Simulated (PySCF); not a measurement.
# Radial density of Ra⁶³⁺ (radium, charge +63)

UHF, [Ar] 3d7, high-spin 4F determinant. Computed with PySCF 2.14 in an even-tempered Gaussian basis (16 s from 18 bohr⁻², ratio 2.5; 10 p from 23 bohr⁻², ratio 2.5; 7 d from 23 bohr⁻², ratio 2.5; 4 f from 91 bohr⁻², ratio 2.7; 3 g from 140 bohr⁻², ratio 2.7), with the non-relativistic Hamiltonian (point nucleus).

```json
{"r (bohr)": "0.000313", "4πr²ρ (e/bohr)": "0.5696", "4πr²(ρα − ρβ)": "0.0000"}
{"r (bohr)": "0.000526", "4πr²ρ (e/bohr)": "1.552", "4πr²(ρα − ρβ)": "0.0000"}
{"r (bohr)": "0.000885", "4πr²ρ (e/bohr)": "4.123", "4πr²(ρα − ρβ)": "-0.0001"}
{"r (bohr)": "0.00149", "4πr²ρ (e/bohr)": "10.49", "4πr²(ρα − ρβ)": "-0.0002"}
{"r (bohr)": "0.00251", "4πr²ρ (e/bohr)": "24.82", "4πr²(ρα − ρβ)": "-0.0004"}
{"r (bohr)": "0.00421", "4πr²ρ (e/bohr)": "52.06", "4πr²(ρα − ρβ)": "-0.0008"}
{"r (bohr)": "0.00709", "4πr²ρ (e/bohr)": "89.45", "4πr²(ρα − ρβ)": "-0.0011"}
{"r (bohr)": "0.0119", "4πr²ρ (e/bohr)": "113.0", "4πr²(ρα − ρβ)": "0.0047"}
{"r (bohr)": "0.0201", "4πr²ρ (e/bohr)": "104.6", "4πr²(ρα − ρβ)": "0.0951"}
{"r (bohr)": "0.0337", "4πr²ρ (e/bohr)": "123.6", "4πr²(ρα − ρβ)": "1.0435"}
{"r (bohr)": "0.0567", "4πr²ρ (e/bohr)": "149.7", "4πr²(ρα − ρβ)": "6.8648"}
{"r (bohr)": "0.0954", "4πr²ρ (e/bohr)": "104.8", "4πr²(ρα − ρβ)": "20.6651"}
{"r (bohr)": "0.161", "4πr²ρ (e/bohr)": "104.5", "4πr²(ρα − ρβ)": "17.6357"}
{"r (bohr)": "0.270", "4πr²ρ (e/bohr)": "15.23", "4πr²(ρα − ρβ)": "1.8951"}
{"r (bohr)": "0.454", "4πr²ρ (e/bohr)": "0.1107", "4πr²(ρα − ρβ)": "0.0117"}
```

A non-relativistic calculation at this Z misses sizeable relativistic shifts. Spin-orbit coupling is strong in this species (close to jj coupling), so the high-spin LS determinant is a model state, not a physical level.
